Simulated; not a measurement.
`C#[C][Hf]([F])([F])[C]#C` + H₂O → `C#[C][Hf]([OH])([F])[F]` + `C#C` at 600 K and 1 bar (formal hydrolysis of the Hf–C bond).

Calculated with an electronic-structure code (gas phase, PBE0-D4/def2-TZVP geometries, no zero-point term in ΔE). CCSD(T)/CBS is the MP2 limit (def2-TZVPP, def2-QZVPP) plus CCSD(T) − MP2 in def2-TZVPP, frozen cores. This one scheme is used for every species. def2 core potentials past Kr. For Hf outer-core shells are correlated without core-valence functions, which leaves a few kJ/mol of doubt a bond. One conformer a species, not always the lowest.

```tsv
species	CCSD(T)/CBS energy (Eh)	H − E (kJ/mol)	S (J/(mol·K))
`C#[C][Hf]([F])([F])[C]#C`	-400.96055	179.9	523.0
H₂O	-76.37941	76.8	212.8
`C#[C][Hf]([OH])([F])[F]`	-400.15295	159.0	497.0
`C#C`	-77.22717	96.2	235.4
```

H − E and S are ideal-gas, rigid-rotor, harmonic terms from PBE0-D4/def2-TZVP, for one conformer and one mirror image of each species. 1 Eh = 2625.50 kJ/mol, R = 8.31446 J/(mol·K).

Problem. By hand: ΔE, ΔH, ΔS and ΔG.

Solution. ΔE = (-400.15295) + (-77.22717) − (-400.96055) − (-76.37941) = -0.04016 Eh = -105.4 kJ/mol. Δ(H − E) = 159.0 + 96.2 − 179.9 − 76.8 = -1.5, so ΔH = -106.9 kJ/mol. ΔS = 497.0 + 235.4 − 523.0 − 212.8 = -3.4 J/(mol·K). ΔG = -106.9 − 600 × (-3.4)/1000 = -104.9 kJ/mol.

Problem. By hand: the equilibrium constant, and the temperature at which ΔG would vanish if ΔH and ΔS stayed fixed.

Solution. log₁₀ K = −ΔG/(RT ln 10) = 9.1. ΔG = 0 at ΔH/ΔS = 31441 K, far beyond where these terms or the molecules hold.

The number of gas molecules stays the same, so ΔS is small and ΔH decides. A doubt of 5 kJ/mol in ΔE shifts log₁₀ K by 0.4 here. Other conformers and mirror images would add mixing entropy, several J/(mol·K) or more a flexible species. Modes under 60 cm⁻¹, often nearly free rotors, make the harmonic entropy too high. These are equilibria of isolated gas molecules and say nothing of rates. Largest T1 diagnostic: 0.016 (customary marks: 0.02 for closed shells, 0.045 for open ones).

Wall times of runs on species here (3 to 9 atoms): PBE0-D4/def2-TZVPP single point (4 runs), 0.2 to 2.8 s each on 2 to 8 threads; CCSD(T)/def2-QZVPP single point (2 runs), 1.4 to 10 s each on 2 threads; PBE0-D4/def2-TZVP relaxation (4 runs), 0.8 to 40 s each on 2 to 8 threads; MP2/def2-QZVPP single point (2 runs), 13 to 14 s each on 4 to 8 threads; PBE0-D4/def2-TZVP vibrational analysis (4 runs), 0.8 s to 1.8 min each on 2 to 8 threads; CCSD(T)/def2-TZVPP single point (4 runs), 0.3 s to 4.5 min each on 2 to 8 threads. The processor was Arm Neoverse V2 (where recorded). Some hosts were shared, so the times are rough. The program was a development build.
